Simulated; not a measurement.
Starting geometry of a relaxation: C2H9FSi2 (intended: SMILES CC[SiH2][SiH2]F), positions of C2 and F5 exchanged.

```xyz
14

C     -2.2396    -0.1005     0.1663
C      2.8039    -1.1440     1.0041
Si     0.4185     0.7821     0.0431
Si     2.4757    -0.0412    -0.2284
F     -0.8205    -0.6212    -0.0157
H     -2.4960     0.6148    -0.6443
H     -2.3430     0.4044     1.1506
H     -2.9533    -0.9501     0.1275
H     -0.5824    -1.3451     0.7918
H     -0.7348    -1.1355    -0.9961
H      0.3308     1.4608     1.3445
H      0.1282     1.7399    -1.0339
H      3.4529     1.0563    -0.1800
H      2.5595    -0.7206    -1.5296
```
Charge 0, spin multiplicity 1.

The numbers are results of PBE0/def2-TZVP, restricted, not measurements.

After 51 energy evaluations the energy has fallen by 413.1 kcal/mol and it ends as a complex of CH6Si2 + CH3F (closest contact F5···H9 2.7 Å), SMILES CF.[SiH2]=C[SiH3]. Against the start: No longer counted as bonds: Si3–Si4 (2.23 → 3.12 Å), Si3–F5 (1.87 → 3.48 Å). Newly counted as bonds: C2–Si3 (3.21 → 1.84 Å), C2–H9 (3.40 → 1.09 Å), Si3–H10 (2.47 → 1.49 Å). The end point (C1): not converged to a minimum (a soft mode at 19i cm⁻¹ is left).

Final geometry:
```xyz
14

C     -2.9718    -0.5407     0.6226
C      1.4521    -0.3843    -0.1710
Si     0.5140     1.1847    -0.3500
Si     3.1320    -0.5062    -0.4069
F     -1.8033    -1.2664     0.5174
H     -3.0592     0.1167    -0.2446
H     -2.9388     0.0529     1.5382
H     -3.8153    -1.2336     0.6549
H      0.8936    -1.2772     0.0995
H     -0.5356     1.0984    -1.4056
H     -0.1763     1.5774     0.9120
H      1.4489     2.2839    -0.7221
H      3.9617     0.6601    -0.7780
H      3.8981    -1.7657    -0.2664
```

Another start of this set ends 86.2 kcal/mol lower at this level (the intended structure, SMILES CC[SiH2][SiH2]F; C1). Distances between the pieces and their soft modes are only loosely converged. Bonds are judged by distance (1.2 times the sum of covalent radii, 1.32 for bridging hydrogen, 1.5 where pieces are held stiffly; atoms across a flat four-ring of two O, N, S or halogen bridges, and doubly bridged s-block atoms, are not joined).

The first relaxation and Hessian took around 19 core-minutes (rough).
